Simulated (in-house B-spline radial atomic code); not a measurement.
RPA and G0W0 on PBE0: the actinium ion Ac²⁺

Configuration [Rn] 7s1, highest spin, mean-field start PBE0. Computed with a B-spline radial code for spherical atoms: all electrons, scalar-relativistic (spin-free one-electron X2C), finite nucleus, each spin shell either full or empty, empty states to l = 9 with an (l + 1/2)⁻⁴ tail; G0W0 by contour deformation at full frequency.

Without the two-electron picture change, the correlation of inner shells comes somewhat too large for so heavy an element.

RPA overbinds a lone outer s electron by self-correlation, and G0W0 tends to as well.

Command:
```bash
python run_gw.py task.json out
```
Settings (radii: box in bohr, nucleus in fm):
```
Z                        89
electrons                87
configuration            [Rn] 7s1
hamiltonian              x2c
method                   pbe0
lmax                     9
rms_radius               5.66974
spin_polarised           True
box_radius               17.55
intervals                68
ion_configuration        [Xe] 4f14 5d10 6s2 6p6
```

Cost of the run: 27 s on 1 thread of Arm Neoverse N1, on a shared host.

Energies (hartree):

```csv
term,value
mean-field total,-25710.99776
Hartree-Fock functional on these orbitals,-25704.20961
direct second order,-8.7408
second-order exchange,2.1598
SOSEX correction,2.0435
```

(1) What is the RPA correlation energy, and what remains with SOSEX?

Quasi-particle levels (eV):

```json
{"level": "7s up", "occupied": "yes", "mean field": "-15.512", "Σx - vxc": "-1.09", "Σc": "?", "QP weight": "?", "G0W0": "?"}
```

G0W0 = mean field + (Σx - vxc) + Σc, with Σc (partial-wave tail included) taken at the quasi-particle energy. Only the outer levels were computed. Levels of low weight are left out.

(2) Where does G0W0 put 7s up?

(3) What does it cost to remove one electron (to [Xe] 4f14 5d10 6s2 6p6) by differences of total energies, each species on its own start (correlation terms add to the Hartree-Fock functional)?

## Answers

(1) RPA gives -7.7494 hartree (-2.42 eV per electron); RPA + SOSEX gives -5.7059, and the second-order doubles -6.5809 hartree (no singles). SOSEX takes back 26 % of the RPA value.

(2) At -17.950 eV, with Σc = -1.35 eV and a quasi-particle weight of 0.936. The tabulated removal energy is 17.436 ± 0.006 eV (NIST, semi-empirical); the calculation leaves out spin-orbit coupling, Breit and QED terms, and what these don't explain is the method's own error.

(3) PBE0 17.476 eV, Hartree-Fock functional 16.580 eV, + RPA 17.859 eV, + RPA + SOSEX 17.345 eV, + second order 17.962 eV. Tabulated: 17.436 ± 0.006 eV (NIST, semi-empirical); the calculation leaves out spin-orbit coupling, Breit and QED terms, and what these don't explain is the method's own error.
